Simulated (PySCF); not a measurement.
# Group charges in `CC[C@@H](C)C(C)(C)C(=O)F`

Compound: C8H15FO.
Numbering: `[CH3:1][CH2:2][C@@H:3]([CH3:4])[C:5]([CH3:6])([CH3:7])[C:8](=[O:9])[F:10]` (hydrogens: H11, H12, H13 on C1; H14, H15 on C2; H16 on C3; H17, H18, H19 on C4; H20, H21, H22 on C6; H23, H24, H25 on C7)

Geometry (GFN2-xTB, Å), atoms numbered from 1 in this order:
```xyz
25
C8H15FO angstrom
C      2.7471   -0.3408    0.7343
C      1.4579   -0.6496   -0.0194
C      0.3479    0.3760    0.2647
C      0.6056    1.6721   -0.4989
C     -1.0543   -0.2204   -0.0337
C     -2.1742    0.7285    0.4304
C     -1.2635   -0.5881   -1.5032
C     -1.2232   -1.4701    0.7887
O     -1.5608   -2.5544    0.4681
F     -0.9782   -1.2333    2.1169
H      3.1489    0.6278    0.4488
H      2.5691   -0.3387    1.8074
H      3.4984   -1.0955    0.5145
H      1.6663   -0.6762   -1.0907
H      1.1197   -1.6462    0.2765
H      0.3715    0.6058    1.3359
H     -0.1585    2.4150   -0.2895
H      0.6397    1.4940   -1.5702
H      1.5619    2.0889   -0.1957
H     -1.9997    1.0645    1.4499
H     -2.2254    1.5939   -0.2237
H     -3.1363    0.2207    0.3931
H     -0.5057   -1.2894   -1.8399
H     -2.2350   -1.0604   -1.6282
H     -1.2301    0.2999   -2.1267
```

Atomic charges (e) from the PBE0/pcSseg-1 density (PySCF):

```json
{"atom": "C1", "Mulliken": "-0.2433", "IAO": "-0.4143", "Hirshfeld": "-0.1150", "ESP-fitted": "-0.3850"}
{"atom": "C2", "Mulliken": "-0.2334", "IAO": "-0.2515", "Hirshfeld": "-0.0679", "ESP-fitted": "+0.0420"}
{"atom": "C3", "Mulliken": "-0.2619", "IAO": "-0.0976", "Hirshfeld": "-0.0215", "ESP-fitted": "+0.3141"}
{"atom": "C4", "Mulliken": "-0.1791", "IAO": "-0.4171", "Hirshfeld": "-0.1164", "ESP-fitted": "-0.5435"}
{"atom": "C5", "Mulliken": "-0.6831", "IAO": "-0.0124", "Hirshfeld": "+0.0165", "ESP-fitted": "+0.1499"}
{"atom": "C6", "Mulliken": "-0.1337", "IAO": "-0.4142", "Hirshfeld": "-0.1163", "ESP-fitted": "-0.5680"}
{"atom": "C7", "Mulliken": "-0.1172", "IAO": "-0.4173", "Hirshfeld": "-0.1204", "ESP-fitted": "-0.4786"}
{"atom": "C8", "Mulliken": "+0.6651", "IAO": "+0.6054", "Hirshfeld": "+0.2438", "ESP-fitted": "+0.7097"}
{"atom": "O9", "Mulliken": "-0.3341", "IAO": "-0.3848", "Hirshfeld": "-0.2170", "ESP-fitted": "-0.4782"}
{"atom": "F10", "Mulliken": "-0.2879", "IAO": "-0.3028", "Hirshfeld": "-0.0878", "ESP-fitted": "-0.2958"}
{"atom": "H11", "Mulliken": "+0.1101", "IAO": "+0.1337", "Hirshfeld": "+0.0383", "ESP-fitted": "+0.0922"}
{"atom": "H12", "Mulliken": "+0.1143", "IAO": "+0.1397", "Hirshfeld": "+0.0412", "ESP-fitted": "+0.0916"}
{"atom": "H13", "Mulliken": "+0.1179", "IAO": "+0.1448", "Hirshfeld": "+0.0435", "ESP-fitted": "+0.1082"}
{"atom": "H14", "Mulliken": "+0.1182", "IAO": "+0.1286", "Hirshfeld": "+0.0370", "ESP-fitted": "+0.0278"}
{"atom": "H15", "Mulliken": "+0.1309", "IAO": "+0.1291", "Hirshfeld": "+0.0308", "ESP-fitted": "-0.0026"}
{"atom": "H16", "Mulliken": "+0.1263", "IAO": "+0.1329", "Hirshfeld": "+0.0289", "ESP-fitted": "-0.0191"}
{"atom": "H17", "Mulliken": "+0.1141", "IAO": "+0.1379", "Hirshfeld": "+0.0403", "ESP-fitted": "+0.1280"}
{"atom": "H18", "Mulliken": "+0.1101", "IAO": "+0.1343", "Hirshfeld": "+0.0390", "ESP-fitted": "+0.1271"}
{"atom": "H19", "Mulliken": "+0.1208", "IAO": "+0.1437", "Hirshfeld": "+0.0435", "ESP-fitted": "+0.1392"}
{"atom": "H20", "Mulliken": "+0.1265", "IAO": "+0.1495", "Hirshfeld": "+0.0409", "ESP-fitted": "+0.1417"}
{"atom": "H21", "Mulliken": "+0.1263", "IAO": "+0.1448", "Hirshfeld": "+0.0468", "ESP-fitted": "+0.1647"}
{"atom": "H22", "Mulliken": "+0.1247", "IAO": "+0.1469", "Hirshfeld": "+0.0448", "ESP-fitted": "+0.1614"}
{"atom": "H23", "Mulliken": "+0.1244", "IAO": "+0.1476", "Hirshfeld": "+0.0419", "ESP-fitted": "+0.0887"}
{"atom": "H24", "Mulliken": "+0.1259", "IAO": "+0.1530", "Hirshfeld": "+0.0421", "ESP-fitted": "+0.1419"}
{"atom": "H25", "Mulliken": "+0.1180", "IAO": "+0.1400", "Hirshfeld": "+0.0433", "ESP-fitted": "+0.1428"}
```

Cut each of the bonds C1–C2, C2–C3, C4–C3, C5–C3, C6–C5, C7–C5 and C8–C5 in turn and sum the charges on the side of the atom named first.

In e; the other side holds the opposite charge:

```csv
bond cut,piece,atoms,Mulliken,IAO,Hirshfeld,ESP-fitted
C1–C2,CH3,4,+0.099,+0.004,+0.008,-0.093
C2–C3,C2H5,7,+0.115,+0.010,+0.008,-0.026
C4–C3,CH3,4,+0.166,-0.001,+0.006,-0.149
C5–C3,C4H6FO,12,-0.145,-0.044,-0.021,-0.120
C6–C5,CH3,4,+0.244,+0.027,+0.016,-0.100
C7–C5,CH3,4,+0.251,+0.023,+0.007,-0.105
C8–C5,CFO,3,+0.043,-0.082,-0.061,-0.064
```

Extremes among these pieces. Mulliken: lowest C4H6FO at C5, highest CH3 at C7; IAO: lowest CFO at C8, highest CH3 at C6; Hirshfeld: lowest CFO at C8, highest CH3 at C6; ESP-fitted: lowest CH3 at C4, highest C2H5 at C2.

Do the schemes agree better on the pieces than on the single atoms at the cuts?

The spread between schemes averages 0.228 e for the pieces and 0.447 e for the atoms named first; it is smaller for the piece at 7 of the 7 cuts. On average they agree better on the pieces. The sign differs between schemes (beyond ±0.03 e) for CH3 at C1, CH3 at C4, CH3 at C6, CH3 at C7 and CFO at C8.

One conformer (not necessarily the lowest) at the GFN2-xTB geometry, without solvent, vibrations or thermal averaging.

The run behind these numbers computed NMR shieldings as well. The run took about 2.7 min of CPU time (one thread, shared machine).
